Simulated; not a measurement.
Zr II, configuration [Kr] 4d2 5s1.

All-electron calculation, scalar-relativistic Kohn-Sham, TASK exchange with Perdew-Wang LDA correlation, spin-polarised, spherical densities, finite nucleus; open shells are filled with parallel spins first (spin-orbit coupling, left out, can overturn this in heavy ions); meta-GGA in the generalised Kohn-Sham scheme; Fermi nuclear charge, rms radius 4.2694 fm. Program: a radial shooting solver on a logarithmic mesh with Libxc functionals.

Energy parts (hartree):
total: -3597.91184
kinetic: 3698.62406
electron-nucleus: -8654.13934
Hartree: 1470.83794
exchange-correlation: -113.23450

Orbitals (lengths in bohr, moments of r in powers of bohr; <r^-3> diverges for s and p1/2; r(max) is where P^2 peaks):
orbital  occ.  eigenvalue (hartree)  <r^-3>      <r>   r(max)
1s up       1             -656.8796       -  0.03711  0.02415
1s down     1             -656.8795       -  0.03711  0.02415
2s up       1             -91.79748       -   0.1628   0.1370
2s down     1             -91.78806       -   0.1628   0.1370
2p up       3             -81.85069    2152   0.1419   0.1095
2p down     3             -81.84398    2152   0.1419   0.1095
3s up       1             -15.47308       -   0.4587   0.4085
3s down     1             -15.46869       -   0.4588   0.4085
3p up       3             -12.20390   349.1   0.4621   0.4024
3p down     3             -12.19889   348.9   0.4622   0.4025
3d up       5              -6.81618   45.12   0.4523   0.3478
3d down     5              -6.80756   45.10   0.4522   0.3479
4s up       1              -2.36854       -    1.228    1.085
4s down     1              -2.31467       -    1.216    1.081
4p up       3              -1.52754   44.70    1.385    1.186
4p down     3              -1.45993   46.70    1.355    1.178
5s up       1              -0.40732       -    3.317    2.992
4d up       2              -0.39015   2.715    2.116    1.568

The highest occupied level is 4d up at -10.617 eV. The electron density at the nucleus is 7.615e+04 e/bohr^3 (large components only).

The run behind this took 0.32 s of wall time on one thread (processor not recorded).
